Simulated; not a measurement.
Born–Oppenheimer molecular dynamics of BClH6N2 (10 atoms, charge 0, multiplicity 1). It starts at the highest image of a converged band. Of that band: The profile has 2 maxima (images 3, 5) with wells between them (image 4): this band takes more than one step, which may be the mechanism or a detour left from its start path. A structure lower than the first end lies on the path between it and the top, so the climb from that side starts below the end, which may itself be a saddle point or a shallow side well. Neighbouring images differ by up to 1.9 eV, so the band resolves the path poorly. A vibrational analysis at the climbing image gives one clearly imaginary mode, 712i cm⁻¹: a first-order saddle point.

All numbers below come from an electronic-structure code, RKS BLYP-D4/def2-SVPD.

```
ensemble                      : NVE (velocity Verlet)
time step                     : 0.5 fs
steps asked                   : 200
starting velocities drawn for : 300 K
seed                          : 8341
```

Frames 1 fs apart, positions in Å, forces in eV/Å.

Velocities at 25 fs (Å/ps):

```
B 5.90 9.14 -4.23
H 6.47 -24.08 19.16
N -4.36 0.39 3.12
H -1.59 -0.75 4.16
H -16.82 13.55 -3.24
N 1.41 0.34 1.08
H -13.88 1.22 -5.35
H -15.19 -17.10 1.00
Cl 0.26 -1.11 -1.51
H 9.61 -42.13 24.26
```

```xyz
10
Properties=species:S:1:pos:R:3:forces:R:3 time_fs=25 energy_less_start_eV=-0.038 T=339
B -0.058 0.305 -0.175 -0.92 1.43 -0.08
H 0.202 -0.308 1.431 0.04 -0.29 0.22
N 1.224 0.059 -0.662 0.17 -0.11 -2.01
H 1.504 0.276 -1.641 -0.64 -0.22 0.72
H 2.033 -0.015 -0.108 1.26 0.01 1.19
N -1.293 -0.107 -0.704 -1.45 -1.32 0.12
H -2.201 0.276 -0.365 0.91 -0.03 -0.30
H -1.449 -1.100 -1.053 0.54 1.48 0.38
Cl -0.375 2.369 0.775 -0.03 -0.76 -0.56
H 0.057 0.481 1.486 0.11 -0.20 0.31
10
Properties=species:S:1:pos:R:3:forces:R:3 time_fs=26 energy_less_start_eV=-0.038 T=340
B -0.052 0.315 -0.179 -1.57 1.53 -0.05
H 0.209 -0.334 1.451 0.09 -0.51 0.23
N 1.219 0.059 -0.659 0.24 -0.20 -2.09
H 1.500 0.274 -1.633 -0.58 -0.20 0.53
H 2.022 -0.001 -0.105 1.53 0.02 1.36
N -1.292 -0.107 -0.703 -1.61 -1.46 0.15
H -2.210 0.277 -0.372 1.15 -0.06 -0.34
H -1.461 -1.110 -1.050 0.68 1.75 0.47
Cl -0.375 2.368 0.773 0.01 -0.89 -0.60
H 0.067 0.439 1.512 0.07 0.02 0.34
10
Properties=species:S:1:pos:R:3:forces:R:3 time_fs=27 energy_less_start_eV=-0.125 T=424
B -0.048 0.326 -0.183 -2.13 1.60 -0.03
H 0.217 -0.364 1.474 0.13 -0.66 0.23
N 1.215 0.060 -0.658 0.97 -0.41 -1.24
H 1.489 0.271 -1.621 -0.39 -0.11 0.04
H 2.026 0.013 -0.090 0.93 0.09 0.91
N -1.293 -0.108 -0.702 -1.31 -1.21 0.26
H -2.209 0.277 -0.382 1.02 0.03 -0.26
H -1.467 -1.103 -1.043 0.71 1.49 0.38
Cl -0.375 2.366 0.771 0.05 -1.01 -0.64
H 0.078 0.396 1.541 0.04 0.19 0.36
10
Properties=species:S:1:pos:R:3:forces:R:3 time_fs=28 energy_less_start_eV=-0.234 T=528
B -0.046 0.338 -0.188 -2.54 1.63 -0.02
H 0.226 -0.401 1.498 0.12 -0.61 0.23
N 1.212 0.060 -0.658 1.87 -0.62 0.08
H 1.476 0.266 -1.608 -0.13 0.00 -0.59
H 2.039 0.028 -0.066 -0.05 0.16 0.14
N -1.294 -0.110 -0.700 -0.58 -0.56 0.46
H -2.197 0.278 -0.394 0.56 0.25 -0.09
H -1.466 -1.082 -1.032 0.62 0.71 0.10
Cl -0.375 2.365 0.769 0.08 -1.14 -0.66
H 0.089 0.355 1.574 0.03 0.18 0.36
10
Properties=species:S:1:pos:R:3:forces:R:3 time_fs=29 energy_less_start_eV=-0.293 T=584
B -0.046 0.352 -0.192 -2.73 1.62 -0.04
H 0.235 -0.444 1.525 0.08 -0.36 0.25
N 1.210 0.059 -0.658 2.47 -0.73 1.20
H 1.460 0.261 -1.601 0.11 0.08 -1.05
H 2.051 0.044 -0.040 -0.84 0.19 -0.55
N -1.295 -0.113 -0.699 0.42 0.47 0.74
H -2.181 0.281 -0.408 -0.12 0.54 0.13
H -1.460 -1.055 -1.020 0.42 -0.52 -0.33
Cl -0.374 2.363 0.767 0.12 -1.26 -0.68
H 0.101 0.316 1.609 0.06 -0.04 0.32
10
Properties=species:S:1:pos:R:3:forces:R:3 time_fs=30 energy_less_start_eV=-0.320 T=613
B -0.049 0.368 -0.197 -2.68 1.57 -0.10
H 0.246 -0.489 1.554 0.02 -0.04 0.28
N 1.209 0.058 -0.657 2.60 -0.67 1.66
H 1.446 0.257 -1.604 0.23 0.07 -1.04
H 2.055 0.061 -0.020 -1.22 0.19 -0.97
N -1.296 -0.115 -0.696 1.32 1.54 1.05
H -2.166 0.290 -0.420 -0.73 0.77 0.29
H -1.449 -1.033 -1.012 0.20 -1.74 -0.74
Cl -0.374 2.360 0.765 0.14 -1.37 -0.70
H 0.113 0.276 1.649 0.10 -0.32 0.28
10
Properties=species:S:1:pos:R:3:forces:R:3 time_fs=31 energy_less_start_eV=-0.407 T=697
B -0.054 0.385 -0.201 -2.40 1.50 -0.19
H 0.257 -0.536 1.586 -0.01 0.20 0.29
N 1.210 0.057 -0.655 2.28 -0.46 1.35
H 1.435 0.254 -1.616 0.22 -0.04 -0.54
H 2.048 0.081 -0.009 -1.13 0.17 -1.05
N -1.297 -0.116 -0.693 1.63 1.98 1.19
H -2.157 0.305 -0.429 -0.95 0.76 0.29
H -1.437 -1.026 -1.010 0.09 -2.12 -0.87
Cl -0.374 2.358 0.763 0.16 -1.48 -0.72
H 0.126 0.233 1.690 0.13 -0.52 0.24
10
Properties=species:S:1:pos:R:3:forces:R:3 time_fs=32 energy_less_start_eV=-0.570 T=852
B -0.061 0.403 -0.206 -1.94 1.41 -0.29
H 0.268 -0.580 1.621 -0.02 0.25 0.29
N 1.213 0.055 -0.652 1.46 -0.21 0.53
H 1.425 0.250 -1.633 0.15 -0.17 0.18
H 2.031 0.102 -0.007 -0.61 0.17 -0.79
N -1.296 -0.115 -0.690 1.23 1.53 1.04
H -2.157 0.328 -0.436 -0.68 0.46 0.14
H -1.423 -1.040 -1.016 0.11 -1.33 -0.57
Cl -0.373 2.354 0.760 0.18 -1.58 -0.75
H 0.140 0.186 1.734 0.12 -0.53 0.23
10
Properties=species:S:1:pos:R:3:forces:R:3 time_fs=33 energy_less_start_eV=-0.704 T=981
B -0.069 0.422 -0.211 -1.34 1.30 -0.38
H 0.279 -0.622 1.658 0.01 0.08 0.24
N 1.217 0.053 -0.648 0.20 0.00 -0.46
H 1.416 0.245 -1.649 0.11 -0.28 0.79
H 2.007 0.125 -0.013 0.25 0.22 -0.23
N -1.294 -0.114 -0.685 0.45 0.68 0.73
H -2.164 0.355 -0.441 -0.12 -0.02 -0.09
H -1.408 -1.066 -1.028 0.16 0.02 -0.07
Cl -0.373 2.351 0.757 0.19 -1.67 -0.78
H 0.155 0.133 1.780 0.08 -0.33 0.24
10
Properties=species:S:1:pos:R:3:forces:R:3 time_fs=34 energy_less_start_eV=-0.748 T=1024
B -0.079 0.443 -0.216 -0.68 1.18 -0.42
H 0.289 -0.664 1.697 0.07 -0.24 0.16
N 1.221 0.051 -0.645 -1.18 0.09 -1.25
H 1.409 0.237 -1.657 0.12 -0.32 1.09
H 1.987 0.150 -0.021 1.18 0.34 0.43
N -1.292 -0.112 -0.680 -0.30 0.00 0.44
H -2.171 0.382 -0.448 0.40 -0.50 -0.28
H -1.392 -1.092 -1.040 0.17 1.17 0.37
Cl -0.372 2.347 0.754 0.20 -1.75 -0.81
H 0.172 0.078 1.829 0.02 0.02 0.29
10
Properties=species:S:1:pos:R:3:forces:R:3 time_fs=35 energy_less_start_eV=-0.770 T=1048
B -0.090 0.465 -0.222 -0.04 1.05 -0.41
H 0.301 -0.708 1.739 0.11 -0.52 0.07
N 1.224 0.049 -0.643 -2.12 0.13 -1.35
H 1.403 0.226 -1.656 0.19 -0.29 0.99
H 1.977 0.179 -0.026 1.62 0.45 0.75
N -1.291 -0.110 -0.675 -0.76 -0.31 0.23
H -2.175 0.404 -0.456 0.69 -0.83 -0.39
H -1.374 -1.107 -1.049 0.13 1.80 0.62
Cl -0.372 2.342 0.751 0.21 -1.81 -0.84
H 0.188 0.022 1.880 -0.03 0.34 0.32
10
Properties=species:S:1:pos:R:3:forces:R:3 time_fs=36 energy_less_start_eV=-0.856 T=1131
B -0.101 0.487 -0.228 0.54 0.92 -0.36
H 0.313 -0.756 1.780 0.11 -0.54 0.03
N 1.226 0.048 -0.642 -2.24 0.23 -0.50
H 1.398 0.212 -1.645 0.30 -0.20 0.52
H 1.982 0.211 -0.023 1.27 0.42 0.47
N -1.290 -0.108 -0.669 -0.86 -0.27 0.14
H -2.173 0.419 -0.469 0.68 -0.96 -0.40
H -1.355 -1.105 -1.053 0.04 1.87 0.66
Cl -0.371 2.337 0.747 0.21 -1.86 -0.87
H 0.204 -0.030 1.934 -0.04 0.39 0.31
```

Of the whole run (100 fs, mean temperature of the second half 1295 K): The conserved energy stayed within 0.37 meV per atom of its start (net change 0.078 meV per atom), so the integration is sound. The kinetic energy rose, since the run started high on the potential surface and went downhill. It ends in pieces (BClH4N2 + H2), so much of that is their flight and rotation, not heat. A run of 0.1 ps of so small a system gives no equilibrium averages. The orbitals stay closed-shell, which can raise the energy where a bond breaks towards radicals; this wasn't checked here.

Run time: 3.6 min on 4 threads of Arm Neoverse V2 (shared host), peak memory 0.17 GiB.
